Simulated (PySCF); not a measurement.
# Inner-shell spinors of the heavy atoms in `[Cl][Zr+2]12345678([Cl])(<-[cH]9[cH]->1[cH]->2[cH-]->3[cH]->49)<-[cH]1[cH]->5[cH]->6[cH-]->7[cH]->81`, C₁₀H₁₀Cl₂Zr

Cartesian coordinates in Å; atom numbers follow the order of the lines, from 1:
```xyz
23

Zr    0.693   -0.001    0.001
C    -1.318    0.187    1.448
C    -0.404    1.182    1.867
C     0.720    0.528    2.432
C     0.509   -0.862    2.341
C    -0.741   -1.079    1.712
H    -2.335    0.362    1.120
H    -0.587    2.251    1.884
H     1.553    1.014    2.927
H     1.148   -1.630    2.760
H    -1.234   -2.039    1.605
C    -1.172   -0.618   -1.529
C     0.010   -1.164   -2.076
C     0.848   -0.090   -2.464
C     0.178    1.118   -2.163
C    -1.065    0.795   -1.576
H    -2.060   -1.180   -1.262
H     0.199   -2.214   -2.267
H     1.796   -0.180   -2.983
H     0.517    2.113   -2.428
H    -1.856    1.502   -1.353
Cl    2.296    1.691    0.013
Cl    2.303   -1.686   -0.010
```

Calculated values (PySCF integrals, density fitting): core levels, PBE/pcSseg-1 (x2c-TZVPall-2c with s functions decontracted on Zr), IEF-PCM dichloromethane, Gaussian nuclear model, structure from GFN2-xTB. The geometry comes from tight binding, so the shape of the complex may be an artefact.

Spinor energies are not binding energies: they lack relaxation and carry the functional's self-interaction error, while the splittings of deep shells compare well with spectra.

Q: List the spinor energies −ε of Zr1 between 25 eV and 9 keV with their spin–orbit splittings (2c X2C, spin–orbit coupling included (SNSO)).

A: 
```tsv
shell	−ε (eV)	splitting (eV)
2s	2465.8	
2p1/2	2256.7	85.20
2p3/2	2171.5	
3s	403.3	
3p1/2	325.6	13.62
3p3/2	312.0	
3d3/2	175.06	2.42
3d5/2	172.64	
4s	53.62	
4p1/2	33.02	1.72
4p3/2	31.30
```

The PySCF run behind this (23 atoms in its input) took 5.6 min of wall time on one thread of Arm Neoverse V2, with a peak memory of 2.4 GiB. The host was shared with other jobs.
